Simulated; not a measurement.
Program: an electronic-structure code.

input.yaml

```yaml
crystal:
  periodic: [false, false, false]
  atoms:
    - { symbol: Na, position_ang: [-2.075418, -0.272292, 1.417829] }
    - { symbol: B, position_ang: [-0.42429, -0.128796, -0.423259] }
    - { symbol: Se, position_ang: [1.462859, 0.25045, -0.427222] }
    - { symbol: H, position_ang: [-0.697334, -0.303532, -1.588285] }
    - { symbol: H, position_ang: [1.734184, 0.45418, 1.020937] }
magnetization:
  spin_polarized: true
basis:
  gaussian: { orbitals: def2-mTZVP }
hamiltonian:
  xc: r2scan
  dispersion: d4
neb:
  order_check: false
  images: 5
  f_tol: 0.05
  max_iterations: 8
  final_atoms:
    - { symbol: Na, position_ang: [-1.90324347, -0.28965982, 0.90812729] }
    - { symbol: B, position_ang: [0.47288897, 0.05693009, -0.37167908] }
    - { symbol: Se, position_ang: [0.60158264, 0.27720852, 1.50346855] }
    - { symbol: H, position_ang: [-0.58317964, -0.21422098, -0.93661856] }
    - { symbol: H, position_ang: [1.4119525, 0.16975218, -1.1032982] }
  initial_path:
    images:
      - { positions_ang: [[-2.075418, -0.272292, 1.417829], [-0.42429, -0.128796, -0.423259], [1.462859, 0.25045, -0.427222], [-0.697334, -0.303532, -1.588285], [1.734184, 0.45418, 1.020937]] }
      - { positions_ang: [[-1.9516268, -0.24551219, 1.44255017], [-0.34924372, -0.10939458, -0.38630323], [1.52854922, 0.26071161, -0.43347493], [-0.64510389, -0.2870989, -1.53958689], [1.4174262, 0.38130407, 0.91681488]] }
      - { positions_ang: [[-1.82783561, -0.21873239, 1.46727133], [-0.27419745, -0.08999317, -0.34934747], [1.59423944, 0.27097321, -0.43972785], [-0.59287379, -0.27066581, -1.49088877], [1.1006684, 0.30842814, 0.81269277]] }
      - { positions_ang: [[-1.70404441, -0.19195258, 1.4919925], [-0.19915117, -0.07059175, -0.3123917], [1.65992966, 0.28123482, -0.44598078], [-0.54064368, -0.25423271, -1.44219066], [0.7839106, 0.23555221, 0.70857065]] }
      - { positions_ang: [[-1.7704441, -0.22452166, 1.29737076], [0.02486221, -0.02808447, -0.33215416], [1.30714732, 0.27989272, 0.20383566], [-0.55482233, -0.24089547, -1.27366663], [0.9932579, 0.21361887, 0.10461437]] }
      - { positions_ang: [[-1.83684378, -0.25709074, 1.10274902], [0.24887559, 0.01442281, -0.35191662], [0.95436498, 0.27855062, 0.85365211], [-0.56900099, -0.22755822, -1.1051426], [1.2026052, 0.19168553, -0.49934191]] }
      - { positions_ang: [[-1.90324347, -0.28965982, 0.90812729], [0.47288897, 0.05693009, -0.37167908], [0.60158264, 0.27720852, 1.50346855], [-0.58317964, -0.21422098, -0.93661856], [1.4119525, 0.16975218, -1.1032982]] }
  spring: -5.0
```

Command:

```bash
$ dft run input.yaml --threads 2 --pin off --max-ram 3072MiB --backend cpu --events-out ev --progress --plain --runs-dir out
```

Problem. Does this input run?

Solution. The input was rejected before any iteration.

```
Error: invalid value for `neb.spring`: must be finite and > 0; got -5 eV/Å²
```

Run time: the r2SCAN-D4/def2-mTZVP path search behind this (5 atoms in its input) lasted 0.02 s of wall time on 2 threads of Arm Neoverse V2. The host was shared, and the program was a development build.
